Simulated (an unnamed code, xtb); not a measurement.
## Ranking isomers of C5H2ClF3

5 gas-phase structures of C5H2ClF3, from a drawn sample of its isomers (lower ones may exist). Each was relaxed with GFN2-xTB; where two conformers were screened, the lower at r2SCAN-D4/def2-SVP is listed:

A. `C#C/C(Cl)=C/C(F)(F)F`, a singlet
B. `FC(F)=C(F)C#CCCl`, a singlet
C. `FC(F)(F)/C=C1C=C/1Cl`, a singlet
D. `FC(F)=C(Cl)C1=C[C@@H]1F`, a singlet
E. `FC(F)(F)C#C/C=C/Cl`, a singlet

Q: Make a reasoned guess at their ranking by r2SCAN-D4/def2-SVP single-point energy.

A: Calculated order at r2SCAN-D4/def2-SVP: E (0.0), A (2.2), C (9.6), B (20.9), D (21.2) kcal/mol. Less than 1 kcal/mol parts B and D, so the order within that pair means little.

Energies above the lowest of each column, in kcal/mol; the last columns are at PBE0-D3(BJ)/def2-SVP geometries and were run for some of them only (a dash: not run or not comparable):

```json
{"structure": "E", "GFN2-xTB": "0.0", "HF/STO-3G": "0.0", "r2SCAN-D4/def2-SVP": "0.0", "PBE0-D3(BJ)/def2-SVP": "0.0", "CCSD(T)/def2-SVP + ΔMP2/def2-TZVPP": "0.0"}
{"structure": "A", "GFN2-xTB": "0.1", "HF/STO-3G": "2.7", "r2SCAN-D4/def2-SVP": "2.2", "PBE0-D3(BJ)/def2-SVP": "2.3", "CCSD(T)/def2-SVP + ΔMP2/def2-TZVPP": "0.6"}
{"structure": "C", "GFN2-xTB": "12.1", "HF/STO-3G": "23.9", "r2SCAN-D4/def2-SVP": "9.6", "PBE0-D3(BJ)/def2-SVP": "7.5", "CCSD(T)/def2-SVP + ΔMP2/def2-TZVPP": "16.9"}
{"structure": "B", "GFN2-xTB": "8.9", "HF/STO-3G": "0.9", "r2SCAN-D4/def2-SVP": "20.9", "PBE0-D3(BJ)/def2-SVP": "–", "CCSD(T)/def2-SVP + ΔMP2/def2-TZVPP": "–"}
{"structure": "D", "GFN2-xTB": "17.6", "HF/STO-3G": "20.2", "r2SCAN-D4/def2-SVP": "21.2", "PBE0-D3(BJ)/def2-SVP": "–", "CCSD(T)/def2-SVP + ΔMP2/def2-TZVPP": "–"}
```

Every level run on E puts it lowest or level with the lowest. Flexible structures stand in one conformer each, not always the lowest. Frequencies (GFN2-xTB) were run for A, C, E alone. ΔMP2 is the change of the MP2 energy from the smaller to the larger basis.

Over these structures GFN2-xTB departs from r2SCAN-D4/def2-SVP by 3.8 kcal/mol on average once a common shift is removed. The r2SCAN-D4/def2-SVP energy: about 2.1 s on a shared host (unnamed code).

Hardware used for the timed runs behind this: 4 threads of Arm Neoverse V1. The machines were shared, and the unnamed code was a development build.
